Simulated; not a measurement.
Mulliken charges of C$_{2}$H$_{3}$ClFSi, SMILES `C=C[Si](F)Cl` radical from PBE/def2-TZVPP (PBE0-D4/def2-TZVP geometry).

```csv
atom,x (Å),y (Å),z (Å),charge (e)
C1,0.256,0.431,1.230,-0.149
C2,0.207,-0.561,0.344,-0.167
Si3,-0.713,-0.464,-1.253,0.477
F4,0.157,-1.154,-2.403,-0.253
Cl5,-1.046,1.492,-1.780,-0.198
H6,-0.198,1.397,1.034,0.089
H7,0.762,0.320,2.185,0.107
H8,0.666,-1.518,0.587,0.095
```

Task: By hand: the dipole of these point charges (1 e Å = 4.8032 D).

Result: Σ q r = (-0.118, -0.181, 0.504) e Å, of length 0.548 e Å = 2.63 D.

Task: How does the dipole of the full density compare? (An estimate is asked.)

Result: the program gave: (0.044, -0.050, 0.418) e Å, 2.03 D; the point charges give 1.30 times that, at 22° from its direction.

Point charges leave out the atoms' own dipoles, such as those of lone pairs, and Mulliken's split depends on the basis, so the two needn't agree.

Wall times of runs on this molecule (8 atoms): PBE0-D4/def2-TZVPP single point, 4.4 s; PBE0-D4/def2-TZVP relaxation, 40 s; PBE0-D4/def2-TZVP vibrational analysis, 80 s. They ran on 4 threads of Intel Xeon Platinum 8488C. The hosts were shared, so the times are rough. The program was a development build.
